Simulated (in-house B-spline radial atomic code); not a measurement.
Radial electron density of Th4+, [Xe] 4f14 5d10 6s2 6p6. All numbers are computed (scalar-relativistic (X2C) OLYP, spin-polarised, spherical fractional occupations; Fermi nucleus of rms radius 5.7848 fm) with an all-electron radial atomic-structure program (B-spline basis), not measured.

One-electron X2C: radii and densities carry no picture-change correction, so inner-shell <1/r> comes out high (for 1s by about 2 % at Z = 33, 5 % at 54, 10 % at 75, 30 % at 118) and <r> low.

Columns: r (bohr), 4πr²n(r) (electrons per bohr), bar.

```
0.000222    5.553 #
0.000276    7.332 ##
0.000344    9.641 ##
0.000428    12.57 ###
0.000532    16.28 ####
0.000661    20.96 #####
0.000823    26.87 #######
 0.00102    34.03 #########
 0.00127    42.93 ###########
 0.00158    53.55 #############
 0.00197    66.04 #################
 0.00245    79.93 ####################
 0.00304    94.63 ########################
 0.00379    109.6 ###########################
 0.00471    122.9 ###############################
 0.00586    132.8 #################################
 0.00729    137.4 ##################################
 0.00906    135.5 ##################################
  0.0113    127.7 ################################
   0.014    118.2 ##############################
  0.0174    112.9 ############################
  0.0217    118.8 ##############################
   0.027    137.7 ###################################
  0.0335    161.8 #########################################
  0.0417    175.7 ############################################
  0.0519    167.3 ##########################################
  0.0645    145.9 #####################################
  0.0803    138.1 ###################################
  0.0998    155.2 #######################################
   0.124    167.9 ##########################################
   0.154    144.1 ####################################
   0.192    106.9 ###########################
   0.239    104.6 ##########################
   0.297    119.3 ##############################
   0.369    102.2 ##########################
    0.46    62.56 ################
   0.572    41.16 ##########
   0.711    35.53 #########
   0.884    26.62 #######
     1.1    16.04 ####
    1.37    10.48 ###
     1.7    7.467 ##
    2.12    3.992 #
    2.63     1.36 
    3.27   0.2778 
    4.07  0.03055 
    5.06  0.00139 
     6.3 2.541e-05
```

On this grid the curve has 4 maxima, near 0.00729, 0.0417, 0.124, 0.297 bohr.

The 6s up radial function P(r) = rR(r), positive near the nucleus:

```
r (bohr)          P
0.000222    0.03584
0.000344    0.04716
0.000532    0.06115
0.000823    0.07824
 0.00127    0.09819
 0.00197     0.1201
 0.00304       0.14
 0.00471     0.1505
 0.00729     0.1378
  0.0113    0.08357
  0.0174   -0.02115
   0.027    -0.1502
  0.0417    -0.1905
  0.0645   -0.01183
  0.0998     0.2537
   0.154     0.1022
   0.239    -0.3588
   0.369   -0.01732
   0.572     0.5549
   0.884    -0.2197
    1.37    -0.9879
    2.12    -0.5598
    3.27   -0.08919
    5.06  -0.002812
```

Time and hardware: the calculation behind this took 0.69 s on one thread (processor not recorded).
